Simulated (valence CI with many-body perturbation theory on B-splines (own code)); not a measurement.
**Th24+: magnetic and hyperfine properties of the levels**

Calculated by relativistic CI+MBPT: six valence electrons over a frozen Dirac-Fock core [Kr] 4d10 4f14, a basis of 9 s, 9 p, 8 d, 6 f, 3 g, 1 h functions for each j, with the one-electron correlation potential Σ1, the two-electron term Σ2, the three-electron term Σ3, Breit, model QED; selected CI, second order for the rest, scaled by the run's own slope (own B-spline code, finite nucleus).

No measured levels were compared; by estimate levels hold to about 250 cm⁻¹ or 0.2 % of their energy and the worst to 1 %, as in measured heavy ions of charge 2 to 7; those with d or f electrons hold less well. Among the levels kept, up to 290 cm⁻¹ of a level comes from second order outside the variational space, and about a tenth of that is noise between levels of different J, which matters for small intervals. The list stops below the first excitations out of the core.

A/g_I is the dipole constant over the nuclear g factor μ/I (μ in nuclear magnetons, uniformly magnetised nucleus), B/Q the quadrupole constant per barn. Both hold the static response of the core; the bare values leave it out. Large factors of s and p1/2 electrons are usually good to 5 to 10 %; those of open d and f shells near neutrality can be off by tens of per cent, and small factors of p3/2, d and f electrons come from cancelling terms and can be off by a factor of two or in sign, in half-filled shells by more. B is blank for J = 1/2, where it vanishes, and for nearly pure S terms. Energies count from the lowest level. Levels with J = 0 are left out.

Levels are named by their leading jj configuration (3d3/2^4 stands for four electrons in 3d with j = 3/2), which in mixed levels can hold well under half, so a name can repeat and another be missing.

| Level | E (eV) | g | A/g_I (MHz) | A/g_I bare | B/Q (MHz/b) | B/Q bare |
| --- | --- | --- | --- | --- | --- | --- |
| (5s^2 5p1/2^2 5p3/2^2) J=2 | 0.00 | 1.346 | 24600 | 22300 | 6970 | 6620 |
| (5s^2 5p1/2 5p3/2^3) J=1 | 55.98 | 1.499 | -52800 | -52200 | -27500 | -25900 |
| (5s^2 5p1/2 5p3/2^3) J=2 | 58.56 | 1.151 | 103000 | 97800 | -62000 | -58600 |
| (5s^2 5p1/2^2 5p3/2 5d3/2) J=2 | 95.55 | 1.053 | 19800 | 18300 | -933 | -943 |
| (5s^2 5p1/2^2 5p3/2 5d3/2) J=1 | 97.07 | 1.148 | 10600 | 9310 | -22400 | -20800 |
| (5s^2 5p1/2^2 5p3/2 5d3/2) J=3 | 97.66 | 1.126 | 17400 | 15900 | 51300 | 48000 |
| (5s^2 5p1/2^2 5p3/2 5d5/2) J=4 | 106.58 | 1.268 | 11100 | 10000 | 54200 | 50200 |
| (5s^2 5p1/2^2 5p3/2 5d5/2) J=2 | 106.80 | 1.293 | 45800 | 43400 | -37700 | -35800 |
| (5s^2 5p1/2^2 5p3/2 5d5/2) J=3 | 114.20 | 1.183 | 10200 | 9370 | 5720 | 4800 |
| (5s^2 5p1/2^2 5p3/2 5d5/2) J=1 | 115.72 | 1.081 | -24500 | -23000 | 4300 | 3790 |
| (5s 5p1/2^2 5p3/2^3) J=2 | 121.49 | 1.450 | 220000 | 210000 | -51500 | -48600 |

Question: Take the isotope of mass number 229, with I = 5/2, μ = 0.46 μN and Q = 3.11 b. What is the hyperfine structure of (5s^2 5p1/2 5p3/2^3) J=2?

Answer: From the table A = 18900 MHz, B = -193000 MHz. Shifts from the centre of gravity in MHz: F = 1/2: -267000, F = 3/2: -152000, F = 5/2: -8450, F = 7/2: 91500, F = 9/2: 46200.

The calculation behind this needed 7.6 min (wall time) on one thread of Intel Xeon at 2.3 GHz. The host was shared with other jobs, which can slow a run.
